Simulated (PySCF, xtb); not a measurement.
In(Cl)3(SH2) (Cl3H2InS), SMILES S.[Cl][In]([Cl])[Cl] (of its parts, which are bonded in the computed structure), neutral, multiplicity 1.

GFN2-xTB run with xtb at its own geometry gives an orbital gap of 3.58 eV and a dipole moment of 3.36 D.

Geometry optimised at B3LYP-D3(BJ)/def2-SVP. The structure was generated by enumeration; whether it is a known compound was not checked. The def2 effective core potentials stand for the cores of In; spin–orbit coupling is left out.

What does B3LYP/def2-TZVP (PySCF) give? (Estimate from the structure and the level; the computed values follow.)

gap 5.87 eV (levels -8.64 and -2.77 eV), dipole 4.21 D.
